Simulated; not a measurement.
Values are calculated unless marked as measured or tabulated.
Isoelectronic series with 6 electrons, all held in the configuration [He] 2s2 2p2, which need not be the ground one along the series. Level of theory: scalar-relativistic Kohn-Sham, SCAN, spin-polarised, spherical densities, finite nucleus; open shells are filled with parallel spins first (spin-orbit coupling, left out, can overturn this in heavy ions); meta-GGA in the generalised Kohn-Sham scheme; Fermi nuclear charge, rms radius of each element as measured or else 0.836 A^(1/3) + 0.57 fm (a radial shooting solver on a logarithmic mesh with Libxc functionals). Total energies (hartree) and orbital eigenvalues (hartree):

ion     E (hartree)      2p up    2s down      2s up
Am89+   -15239.4551  -1103.929  -1251.547  -1256.269
Cf92+   -16417.3569  -1183.110  -1355.690  -1360.636
Md95+   -17665.6909  -1265.578  -1467.050  -1472.230
Bh101+  -20400.7978  -1440.686  -1714.643  -1720.315

Time and hardware: 4 timed runs behind this took 0.14 to 0.15 s of wall time each, on one thread (processor not recorded).
